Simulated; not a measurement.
Reactions of Cl₂FH₃OSi₂ (`O[SiH](Cl)[SiH](F)Cl`).

Computed with an electronic-structure code on PBE0-D4/def2-TZVP structures; ΔE is electronic, products minus reactants. CCSD(T)/CBS adds triple-zeta CCSD(T) − MP2 to the extrapolated MP2 energy (def2 sets, frozen cores). This one scheme is used for every species. DFT in def2-TZVPP. For Br, Ge outer-core shells are correlated without core-valence functions, which leaves a few kJ/mol of doubt a bond. Scalar relativity is left out up to krypton. Each species was taken in one conformer, which may not be the lowest.

```csv
reaction,ωB97X-V (eV),MP2/CBS(def2) (eV),HF/CBS(def2) (eV),CCSD(T)/CBS(def2) (eV)
`O[Si@H](Cl)[Si@H](F)Cl` + HBr → `O[SiH](Cl)Br` + `F[SiH2]Cl`,-1.16,-1.34,-1.36,-1.22
`O[Si@H](Cl)[Si@H](F)Cl` + ethylene → `C=C[SiH](O)Cl` + `F[SiH2]Cl`,-0.24,-0.34,-0.37,-0.27
`O[Si@H](Cl)[Si@H](F)Cl` + `N[SiH](O)Cl` → `O[Si@@H](Cl)N[Si@@H](O)Cl` + `F[SiH2]Cl`,-0.97,-1.08,-1.15,-1.02
`O[Si@H](Cl)[Si@H](F)Cl` + `[NH2][GeH2][OH]` → `[OH][GeH2][NH][SiH](O)Cl` + `F[SiH2]Cl`,-1.16,-1.28,-1.28,-1.21
`O[Si@H](Cl)[Si@H](F)Cl` + H–F → `F[Si@@H](Cl)[Si@@H](F)Cl` + H₂O,-0.37,-0.34,-0.44,-0.36
`O[Si@H](Cl)[Si@H](F)Cl` + fluoromethane → `O[SiH](Cl)CF` + `F[SiH2]Cl`,-0.01,-0.04,-0.10,-0.01
```

Largest T1 diagnostic: 0.011, for `[OH][GeH2][NH][SiH](O)Cl`.

Wall times of runs on species here: PBE0-D4/def2-TZVP relaxation (15 runs), 0.76 to 61 s each. They ran on 2 to 4 threads of various AMD EPYC and Arm Neoverse processors (where recorded), plus one NVIDIA H100 GPU for 2 of the runs. Some shared hosts and GPUs; development build.
